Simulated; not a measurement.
Basis sets compared for IrH(CO)4 (C4HIrO4). The state is a singlet with charge 0. Geometry PBE-D4/def2-SVP. The program on 4 threads of Intel Xeon Platinum 8259CL on a shared host; times are rough, and most runs start from earlier orbitals.

```xyz
10

Ir    0.035    0.097   -0.092
H     0.444    1.254   -1.183
C    -0.458   -1.297    1.226
O    -0.744   -2.108    1.994
C    -1.645    1.081   -0.044
O    -2.617    1.709   -0.062
C     1.561    0.817    0.879
O     2.477    1.289    1.405
C     0.367   -1.094   -1.595
O     0.579   -1.748   -2.526
```

In the def2 sets Ir takes a core potential; there is no spin–orbit coupling.

Binding counts from free atoms (Ir quartet, H doublet, C triplet, O triplet) in the same basis, without a counterpoise term.

| level | functions | energy (Eh) | HOMO (eV) | LUMO (eV) | binding per atom (eV) | wall time |
| --- | --- | --- | --- | --- | --- | --- |
| PBE-D4/def2-SVP | 149 | -557.6305 | -6.47 | -2.32 | 5.99 | 2 s |
| PBE-D4/def2-TZVP | 294 | -558.1813 | -6.59 | -2.45 | 5.94 | 3.3 s |
| r2SCAN-D4/def2-TZVP (with forces) | 294 | -558.4253 | -6.84 | -2.28 | 5.66 | 7 s |
| PBE0-D4/def2-SVP | 149 | -557.5274 | -7.59 | -1.32 | 5.62 | 2.7 s |
| PBE0-D4/def2-TZVP | 294 | -558.0807 | -7.66 | -1.40 | 5.59 | 6.5 s |

(1) Estimate the rows for PBE-D4/def2-TZVPD, r2SCAN-D4/def2-TZVPD, PBE0-D4/def2-TZVPD.

Answers

(1) 
```json
{"level": "PBE-D4/def2-TZVPD", "functions": "360", "energy (Eh)": "-558.1835", "HOMO (eV)": "-6.62", "LUMO (eV)": "-2.50", "binding per atom (eV)": "5.94", "wall time": "6 s"}
{"level": "r2SCAN-D4/def2-TZVPD", "functions": "360", "energy (Eh)": "-558.4269", "HOMO (eV)": "-6.85", "LUMO (eV)": "-2.31", "binding per atom (eV)": "5.65", "wall time": "8 s"}
{"level": "PBE0-D4/def2-TZVPD", "functions": "360", "energy (Eh)": "-558.0824", "HOMO (eV)": "-7.68", "LUMO (eV)": "-1.46", "binding per atom (eV)": "5.59", "wall time": "9.5 s"}
```
